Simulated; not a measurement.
Values are calculated unless marked as measured or tabulated.
The nuclear charge of the americium ion Am2+ is varied continuously with 93 electrons held in [Rn] 5f7. Level of theory: Dirac Kohn-Sham, LDA (Slater exchange, Perdew-Wang correlation), spin-unpolarised, spherical densities, point nucleus; open shells are shared between the two j in proportion to 2j + 1 (a radial shooting solver on a logarithmic mesh with Libxc functionals). By the Hellmann-Feynman theorem dE/dZ = E(electron-nucleus)/Z, the electronic potential at the nucleus.

| Z | E (hartree) | E(electron-nucleus)/Z (hartree) | HOMO | e(HOMO) (eV) | <r> HOMO (bohr) |
|---|---|---|---|---|---|
| 94 | -29676.9227 | -820.176 | 5f7/2 | -4.356 | 1.608 |
| 94.5 | -30089.0098 | -828.178 | 5f7/2 | -9.479 | 1.450 |
| 95 | -30505.1083 | -836.225 | 5f7/2 | -15.637 | 1.351 |
| 95.5 | -30925.2445 | -844.330 | 5f7/2 | -22.546 | 1.278 |
| 96 | -31349.4497 | -852.502 | 5f7/2 | -30.074 | 1.219 |

The central difference of E at Z = 95 is -836.235 hartree, to compare with the third column; the second derivative is -16.2 hartree.

Run times: 5 timed runs behind this took 0.23 to 0.26 s of wall time each (median 0.24 s), on one thread (processor not recorded).
